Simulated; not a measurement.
Consider the formal exchange of groups at the Si–I bond: `SC[SiH2]I` + `[OH][SbH2]` → `SC[SiH2][SbH2]` + `OI`.

Calculated with an electronic-structure code (gas phase, PBE0-D4/def2-TZVP geometries, no zero-point term in ΔE). CCSD(T)/CBS adds triple-zeta CCSD(T) − MP2 to the extrapolated MP2 energy (def2 sets, frozen cores). Functionals use def2-TZVPP. def2 core potentials past Kr. For I, Sb outer-core shells are correlated without core-valence functions, which leaves a few kJ/mol of doubt a bond. One conformer a species, not always the lowest.

| species | PBE0-D4 energy (Eh) |
| --- | --- |
| `SC[SiH2]I` | -1026.29698 |
| `[OH][SbH2]` | -317.23069 |
| `SC[SiH2][SbH2]` | -969.99069 |
| `OI` | -373.46566 |

Question: Work out ΔE.

Answer: ΔE = (-969.99069) + (-373.46566) − (-1026.29698) − (-317.23069) = 0.07132 Eh = +187.3 kJ/mol. CCSD(T)/CBS gives +195.3 kJ/mol.

Largest T1 diagnostic among the species: 0.014.

From PBE to PBE0 (25 % exact exchange), in def2-TZVPP and without D4, ΔE moves by +11.6 kJ/mol. In def2-TZVPP, CCSD(T) changes the Hartree–Fock value by −23.5 kJ/mol (the triples alone add −3.3 kJ/mol) and MP2 changes it by −9.4 kJ/mol.

Wall-clock times of runs on species here (3 to 11 atoms): PBE0-D4/def2-TZVPP single point (4 runs), 0.45 to 4.1 s each; PBE0-D4/def2-TZVP vibrational analysis (3 runs), 5 to 69 s each. They ran on 2 to 4 threads of Arm Neoverse V1 or Intel Xeon 6975P-C. The hosts were shared, so the times are rough. The program was a development build.
